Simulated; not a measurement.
Reaction (cleavage of the Si–Sb bond): `[CH3][Sb]([SiH3])[SH]` + `NC(O)(F)F` → `NC(F)(F)O[SiH3]` + `[CH3][SbH][SH]`

Calculated with an electronic-structure code (gas phase, PBE0-D4/def2-TZVP geometries, no zero-point term in ΔE). CCSD(T)/CBS adds triple-zeta CCSD(T) − MP2 to the extrapolated MP2 energy (def2 sets, frozen cores). Elements past krypton have def2 core potentials. For Sb outer-core shells are correlated without core-valence functions, which leaves a few kJ/mol of doubt a bond. Each species was taken in one conformer, which may not be the lowest.

| level | ΔE (eV) |
| --- | --- |
| MP2/def2-TZVPP | -0.51 |
| HF/CBS(def2) | -0.79 |

Q: What does CCSD(T)/CBS give? (Best estimate.)

A: Computed: -0.48 eV. The listed levels differ from it by -0.03, -0.31 eV.

Largest T1 diagnostic among the species: 0.013.

From PBE to PBE0 (25 % exact exchange), in def2-TZVPP and without D4, ΔE moves by −0.05 eV. In def2-TZVPP, CCSD(T) changes the Hartree–Fock value by +0.24 eV (the triples alone add +0.04 eV) and MP2 changes it by +0.26 eV. The D4 term adds +0.06 eV with B3LYP and +0.03 eV with PBE0; it sums over pairs of atoms, weighted by their polarisabilities, and B3LYP, whose exchange is more repulsive, gets the larger term.

B3LYP here is the variant with VWN-RPA as its local correlation; programs differ in this.

CCSD(T)/CBS has its own doubt, a few kJ/mol and more with outer-core shells, so smaller differences from it don't rank the levels.

Wall times of runs on species here (8 to 11 atoms): PBE0-D4/def2-TZVPP single point (4 runs), 1.4 to 3.8 s each on 2 to 4 threads; PBE0-D4/def2-TZVP vibrational analysis (2 runs), 1.8 to 2.2 min each on 2 threads. They ran on various AMD EPYC and Arm Neoverse processors. The hosts were shared, and the program was a development build.
